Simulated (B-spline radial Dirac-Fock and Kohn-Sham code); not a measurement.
Magnetic form factor of the 5f shell of U

System: the free uranium atom in the configuration [Rn] 5f3 7s2 7p1 (not the ground configuration).

Input file task.json (cfg lists n, l and occupation; rrms is the nuclear radius in fm):

```json
{"items": [{
  "Z": 92,
  "q": 0,
  "cfg": [[1, 0, 2], [2, 0, 2], [2, 1, 6], [3, 0, 2], [3, 1, 6], [3, 2, 10], [4, 0, 2], [4, 1, 6], [4, 2, 10], [4, 3, 14], [5, 0, 2], [5, 1, 6], [5, 2, 10], [5, 3, 3], [6, 0, 2], [6, 1, 6], [7, 0, 2], [7, 1, 1]],
  "A": 238,
  "rrms": 5.8571,
  "do": ["scatter"],
  "s": [0.0, 0.05, 0.1, 0.15, 0.2, 0.25, 0.3, 0.35, 0.4, 0.45, 0.5, 0.6, 0.7, 0.8, 0.9, 1.0, 1.1, 1.2, 1.4, 1.6, 1.8, 2.0, 2.5, 3.0, 3.5, 4.0, 5.0, 6.0],
  "pz": [0, 0.1, 0.14, 0.2, 0.29, 0.41, 0.58, 0.83, 1.2, 1.7, 2.4, 3.4, 4.9, 6.9, 9.8, 14.0, 20.0, 28.0, 40.0, 58.0, 82.0],
  "hv_scatter": [1000, 2000, 17479.3, 20000, 30000, 50000, 200000, 500000]
}]}
```

Launch: `python xray_run.py task.json out`

Level of theory: relativistic Hartree-Fock (Dirac-Fock) wave functions, averaged over the configuration; an atomic code on a B-spline grid. ⟨j_K⟩ is the integral of the 5f radial density with the spherical Bessel function j_K(4πsr), s = sin θ/λ.

| s (Å⁻¹) | ⟨j0⟩ | ⟨j2⟩ | ⟨j4⟩ | ⟨j6⟩ |
| --- | --- | --- | --- | --- |
| 0 | 1.0000 | 0.0000 | 0.0000 | 0.0000 |
| 0.05 | 0.9558 | 0.0175 | 0.0002 | 0.0000 |
| 0.1 | 0.8371 | 0.0621 | 0.0022 | 0.0001 |
| 0.15 | 0.6766 | 0.1163 | 0.0089 | 0.0006 |
| 0.2 | 0.5081 | 0.1640 | 0.0213 | 0.0022 |
| 0.25 | 0.3553 | 0.1957 | 0.0378 | 0.0057 |
| 0.3 | 0.2299 | 0.2096 | 0.0559 | 0.0112 |
| 0.35 | 0.1347 | 0.2078 | 0.0728 | 0.0182 |
| 0.4 | 0.0671 | 0.1944 | 0.0868 | 0.0263 |
| 0.45 | 0.0225 | 0.1738 | 0.0968 | 0.0346 |
| 0.5 | -0.0043 | 0.1494 | 0.1026 | 0.0425 |
| 0.6 | -0.0230 | 0.0997 | 0.1031 | 0.0552 |
| 0.7 | -0.0177 | 0.0581 | 0.0928 | 0.0625 |
| 0.8 | -0.0051 | 0.0284 | 0.0769 | 0.0643 |
| 0.9 | 0.0068 | 0.0100 | 0.0595 | 0.0617 |
| 1 | 0.0152 | 0.0002 | 0.0432 | 0.0560 |
| 1.1 | 0.0196 | -0.0037 | 0.0294 | 0.0486 |
| 1.2 | 0.0208 | -0.0038 | 0.0185 | 0.0406 |
| 1.4 | 0.0173 | 0.0006 | 0.0050 | 0.0254 |
| 1.6 | 0.0111 | 0.0056 | -0.0004 | 0.0137 |

Radial moments of the shell: ⟨r²⟩ = 2.469, ⟨r⁴⟩ = 13.01, ⟨r⁶⟩ = 136.6 in powers of bohr.

Values without a named source are computed, but for edge energies of neutral atoms, which are taken from tables.
